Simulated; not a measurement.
## Nudged elastic band run: BCl₂H₄N

Input:

```yaml
crystal:
  periodic: [false, false, false]
  atoms:
    - { symbol: B, position_ang: [0.052052, -0.459388, 0.276362] }
    - { symbol: "N", position_ang: [0.062301, -0.494429, 1.67718] }
    - { symbol: H, position_ang: [-0.776672, -0.681307, 2.224783] }
    - { symbol: H, position_ang: [0.91287, -0.352571, 2.220368] }
    - { symbol: Cl, position_ang: [1.553528, -0.139098, -0.621317] }
    - { symbol: Cl, position_ang: [-1.463985, -0.726623, -0.614259] }
    - { symbol: H, position_ang: [-0.614947, 2.860426, 0.465687] }
    - { symbol: H, position_ang: [-0.515546, 2.44679, 1.101595] }
basis:
  gaussian: { orbitals: def2-SVP }
hamiltonian:
  xc: revpbe
  dispersion: d4
neb:
  order_check: false
  images: 7
  f_tol: 0.03
  max_iterations: 60
  final_atoms:
    - { symbol: B, position_ang: [-0.03602116, 0.49884475, 0.06091807] }
    - { symbol: "N", position_ang: [-0.14576838, 0.27541636, 1.68443161] }
    - { symbol: H, position_ang: [-0.31144429, -0.7249608, 1.88086431] }
    - { symbol: H, position_ang: [0.72873505, 0.55491678, 2.1547393] }
    - { symbol: Cl, position_ang: [1.44145251, -0.50883533, -0.42367362] }
    - { symbol: Cl, position_ang: [-1.64763491, -0.1510377, -0.58265093] }
    - { symbol: H, position_ang: [0.11167183, 1.69552334, -0.12460772] }
    - { symbol: H, position_ang: [-0.93138965, 0.8139326, 2.08037798] }
  initial_path:
    images:
      - { positions_ang: [[0.052052, -0.459388, 0.276362], [0.062301, -0.494429, 1.67718], [-0.776672, -0.681307, 2.224783], [0.91287, -0.352571, 2.220368], [1.553528, -0.139098, -0.621317], [-1.463985, -0.726623, -0.614259], [-0.614947, 2.860426, 0.465687], [-0.515546, 2.44679, 1.101595]] }
      - { positions_ang: [[0.0395071, -0.3466275, 0.20809964], [0.04697933, -0.36791257, 1.73368682], [-0.80122738, -0.57556655, 2.27750742], [0.90376337, -0.19123654, 2.27294479], [1.56841429, -0.1068926, -0.69748549], [-1.50011083, -0.55146165, -0.69251445], [-0.57080727, 2.48039245, 0.46395402], [-0.47691761, 2.11310496, 1.16420624]] }
      - { positions_ang: [[0.0269622, -0.233867, 0.13983729], [0.03165767, -0.24139615, 1.79019365], [-0.82578275, -0.4698261, 2.33023184], [0.89465674, -0.02990207, 2.32552159], [1.58330057, -0.0746872, -0.77365399], [-1.53623667, -0.3763003, -0.77076991], [-0.52666755, 2.1003589, 0.46222104], [-0.43828921, 1.77941993, 1.22681749]] }
      - { positions_ang: [[0.0144173, -0.1211065, 0.07157493], [0.016336, -0.11487972, 1.84670047], [-0.85033813, -0.36408565, 2.38295626], [0.8855501, 0.13143239, 2.37809838], [1.59818686, -0.04248181, -0.84982248], [-1.5723625, -0.20113895, -0.84902536], [-0.48252782, 1.72032535, 0.46048806], [-0.39966082, 1.44573489, 1.28942873]] }
      - { positions_ang: [[0.00187241, -0.008346, 0.00331258], [0.00101434, 0.0116367, 1.9032073], [-0.8748935, -0.2583452, 2.43568069], [0.87644347, 0.29276685, 2.43067518], [1.61307315, -0.01027641, -0.92599097], [-1.60848833, -0.0259776, -0.92728081], [-0.43838809, 1.3402918, 0.45875507], [-0.36103243, 1.11204985, 1.35203998]] }
      - { positions_ang: [[-0.00760099, 0.11845169, 0.01771395], [-0.03568134, 0.07758162, 1.84851338], [-0.7340312, -0.3749991, 2.29697659], [0.83951637, 0.35830434, 2.36169121], [1.57016799, -0.13491614, -0.80041163], [-1.61827498, -0.05724263, -0.84112334], [-0.30087311, 1.42909969, 0.31291438], [-0.50362173, 1.03752054, 1.53412448]] }
      - { positions_ang: [[-0.01707438, 0.24524937, 0.03211532], [-0.07237702, 0.14352653, 1.79381945], [-0.5931689, -0.491653, 2.1582725], [0.80258926, 0.42384182, 2.29270724], [1.52726283, -0.25955587, -0.6748323], [-1.62806162, -0.08850765, -0.75496587], [-0.16335813, 1.51790757, 0.16707368], [-0.64621104, 0.96299123, 1.71620898]] }
      - { positions_ang: [[-0.02654777, 0.37204706, 0.0465167], [-0.1090727, 0.20947145, 1.73912553], [-0.4523066, -0.6083069, 2.0195684], [0.76566215, 0.4893793, 2.22372327], [1.48435767, -0.3841956, -0.54925296], [-1.63784826, -0.11977268, -0.6688084], [-0.02584315, 1.60671546, 0.02123298], [-0.78880034, 0.88846192, 1.89829348]] }
      - { positions_ang: [[-0.03602116, 0.49884475, 0.06091807], [-0.14576838, 0.27541636, 1.68443161], [-0.31144429, -0.7249608, 1.88086431], [0.72873505, 0.55491678, 2.1547393], [1.44145251, -0.50883533, -0.42367362], [-1.64763491, -0.1510377, -0.58265093], [0.11167183, 1.69552334, -0.12460772], [-0.93138965, 0.8139326, 2.08037798]] }
```

Launched with:

```bash
$ dft run input.yaml --threads 2 --pin off --max-ram 3072MiB --backend cpu --events-out ev --progress --plain --runs-dir out
```

Output, in part (warnings, iteration lines, the closing report on the highest movable image, with atoms numbered from 0):

```
NEB end point (image 0): max|allowed force component| = 2.782e-2 eV/Å (the criterion of neb.relax_end_points is 1.000e-2)
NEB end point (image 8): max|allowed force component| = 1.313e-2 eV/Å (the criterion of neb.relax_end_points is 1.000e-2)
NEB iter   1: max|band force component| = 5.978e0 eV/Å  barrier→ = 3.8332 eV  barrier← = 3.9064 eV  Δτ_max = 0.2000 Å  (241 SCF iters)
NEB iter   2: max|band force component| = 2.432e0 eV/Å  barrier→ = 2.5086 eV  barrier← = 2.5819 eV  Δτ_max = 0.2000 Å  (233 SCF iters)
NEB iter   3: max|band force component| = 5.316e0 eV/Å  barrier→ = 2.1442 eV  barrier← = 2.2174 eV  Δτ_max = 0.1011 Å  (220 SCF iters)
NEB iter   4: max|band force component| = 1.071e0 eV/Å  barrier→ = 1.7958 eV  barrier← = 1.8690 eV  Δτ_max = 0.1874 Å  (200 SCF iters)
NEB iter   5: max|band force component| = 7.261e-1 eV/Å  barrier→ = 1.6349 eV  barrier← = 1.7081 eV  Δτ_max = 0.0906 Å  (197 SCF iters)
NEB iter   6: max|band force component| = 6.273e-1 eV/Å  barrier→ = 1.5646 eV  barrier← = 1.6379 eV  Δτ_max = 0.0846 Å  (198 SCF iters)
NEB iter   7: max|band force component| = 7.683e-1 eV/Å  barrier→ = 1.4428 eV  barrier← = 1.5161 eV  Δτ_max = 0.0425 Å  (196 SCF iters)
NEB iter   8: max|band force component| = 1.216e0 eV/Å  barrier→ = 1.4268 eV  barrier← = 1.5001 eV  CI = image 4  Δτ_max = 0.0867 Å  (191 SCF iters)
NEB iter   9: max|band force component| = 6.419e-1 eV/Å  barrier→ = 1.5932 eV  barrier← = 1.6665 eV  CI = image 4  Δτ_max = 0.0661 Å  (196 SCF iters)
NEB iter  10: max|band force component| = 4.370e-1 eV/Å  barrier→ = 1.6170 eV  barrier← = 1.6902 eV  CI = image 4  Δτ_max = 0.0211 Å  (190 SCF iters)
NEB iter  11: max|band force component| = 2.667e-1 eV/Å  barrier→ = 1.6153 eV  barrier← = 1.6885 eV  CI = image 4  Δτ_max = 0.0212 Å  (195 SCF iters)
NEB iter  12: max|band force component| = 9.848e-2 eV/Å  barrier→ = 1.6146 eV  barrier← = 1.6878 eV  CI = image 4  Δτ_max = 0.1659 Å  (203 SCF iters)
NEB iter  13: max|band force component| = 2.937e0 eV/Å  barrier→ = 1.6144 eV  barrier← = 1.6876 eV  CI = image 4  Δτ_max = 0.0868 Å  (182 SCF iters)
NEB iter  14: max|band force component| = 8.270e-1 eV/Å  barrier→ = 1.6143 eV  barrier← = 1.6876 eV  CI = image 4  Δτ_max = 0.0926 Å  (169 SCF iters)
NEB iter  15: max|band force component| = 2.097e-1 eV/Å  barrier→ = 1.6143 eV  barrier← = 1.6876 eV  CI = image 4  Δτ_max = 0.0141 Å  (161 SCF iters)
NEB iter  16: max|band force component| = 3.742e-2 eV/Å  barrier→ = 1.6143 eV  barrier← = 1.6876 eV  CI = image 4  Δτ_max = 0.0152 Å  (140 SCF iters)
NEB iter  17: max|band force component| = 1.623e-2 eV/Å  barrier→ = 1.6143 eV  barrier← = 1.6876 eV  CI = image 4  Δτ_max = 0.0000 Å  (327 SCF iters)
Total energy: -27263.88127921 eV, -1001.9291568885 hartree
Atom 0 at    -0.092241     0.258100     0.234628 Å, force    -0.000548     0.001539     0.000779 eV/Å
Atom 1 at    -0.066215     0.103818     1.785252 Å, force     0.001671    -0.002703     0.002223 eV/Å
Atom 2 at    -0.848991    -0.410933     2.199684 Å, force    -0.000173     0.001081    -0.000718 eV/Å
Atom 3 at     0.836828    -0.149715     2.197234 Å, force    -0.000891     0.000590    -0.000928 eV/Å
Atom 4 at     1.517293     0.035227    -0.563846 Å, force     0.000517    -0.000074    -0.000233 eV/Å
Atom 5 at    -1.562749    -0.438946    -0.558870 Å, force    -0.000049     0.000085    -0.000066 eV/Å
Atom 6 at    -0.314744     1.703726     0.233535 Å, force    -0.000032    -0.000848    -0.000154 eV/Å
Atom 7 at    -0.259581     1.352522     1.202782 Å, force    -0.000496     0.000330    -0.000903 eV/Å
Dipole moment:    -0.007103     0.054040     0.701128 e Å
```

The forces met the threshold. A vibrational analysis at the climbing image gives one clearly imaginary mode, 1254i cm⁻¹: a first-order saddle point. The orbitals stay closed-shell, which can raise the energy where a bond breaks towards radicals; this wasn't checked here.

Final band (atoms are numbered from 1 in the order of the input):

| image | path coordinate (Å) | energy (eV) | H7–H8 (Å) | B1–H7 (Å) | N2–H8 (Å) |
| --- | --- | --- | --- | --- | --- |
| 0 | 0.00 | 0.00 | 0.77 | 3.39 | 3.05 |
| 1 | 0.53 | 0.03 | 0.76 | 2.95 | 2.69 |
| 2 | 1.05 | 0.18 | 0.76 | 2.46 | 2.35 |
| 3 | 1.58 | 0.82 | 0.79 | 1.92 | 1.89 |
| 4 | 2.10 | 1.61 | 1.03 | 1.46 | 1.39 |
| 5 | 2.73 | 0.45 | 1.70 | 1.25 | 1.04 |
| 6 | 3.35 | -0.01 | 2.38 | 1.22 | 1.03 |
| 7 | 3.97 | -0.05 | 2.48 | 1.22 | 1.03 |
| 8 | 4.59 | -0.07 | 2.59 | 1.22 | 1.03 |

Run time: 2.1 min on 2 threads of Arm Neoverse V2 (shared host), peak memory 0.12 GiB.
